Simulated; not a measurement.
The curium ion Cm20+, 76 electrons, occupied as [Xe] 4f14 5d8 (the NIST ground configuration). All-electron calculation, scalar-relativistic Kohn-Sham, BLYP, spin-polarised, spherical densities, finite nucleus; open shells are filled with parallel spins first (spin-orbit coupling, left out, can overturn this in heavy ions); Fermi nuclear charge, rms radius 5.8153 fm. Program: a radial shooting solver on a logarithmic mesh with Libxc functionals.

Unscreened Slater integrals over Kohn-Sham orbitals (hartree). They are taken over the spin-up orbitals.

| integral | value |
|---|---|
| F0(5d,5d) | 1.2132 |
| F2(5d,5d) | 0.64733 |
| F4(5d,5d) | 0.44659 |
| F0(5d,5p) | 1.2731 |
| F2(5d,5p) | 0.67459 |
| G1(5d,5p) | 0.84706 |
| G3(5d,5p) | 0.53929 |
| F0(5d,5s) | 1.3249 |
| G2(5d,5s) | 0.60555 |
| F0(5p,5p) | 1.3468 |
| F2(5p,5p) | 0.72807 |
| F0(5p,5s) | 1.4122 |
| G1(5p,5s) | 0.93429 |
| F0(5s,5s) | 1.4936 |

Derived for the open shells (J is the average intra-shell exchange parameter used in DFT+U). 5d: Racah B = F2/49 - 5 F4/441 = 0.008148 hartree, C = 35 F4/441 = 0.03544 hartree, C/B = 4.35, F4/F2 = 0.690, J = (F2 + F4)/14 = 0.07814 hartree.

The calculation behind this took 0.31 s of wall time on one thread (processor not recorded).
